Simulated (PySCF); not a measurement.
Ga(H)2(OH)(OH2) (GaH5O2), SMILES O.[OH][GaH2] (of its parts, which are bonded in the computed structure), neutral, multiplicity 1. Atoms are numbered in the order given.

```xyz
8

Ga     0.4761    -0.2660    -0.1558
H      0.8373    -1.5836     0.6143
H      1.4409     0.7368    -0.8808
O     -1.2700    -0.1523    -0.7905
H     -1.7714    -0.9769    -0.7998
O     -0.4556     1.0510     1.2911
H     -1.2452     0.8950     0.7081
H     -0.2175     1.9840     1.1836
```

Geometry: B3LYP-D3(BJ)/def2-SVP.

These are HF/def2-TZVPD (PySCF) values and carry that method's errors.

```yaml
total_energy: -2075.98283 hartree
highest_occupied_level: -11.30 eV
lowest_empty_level: 1.32 eV
orbital_gap: 12.62 eV
dipole_moment: 1.44 D
quadrupole, principal values (traceless, Buckingham form, about the centre of nuclear charge): -9.26, -1.18, 10.45 D·Å
mean_static_polarisability: 39.4 bohr³ (5.84 Å³)
polarisability_principal_values: 36.9, 39.9, 41.5 bohr³
```
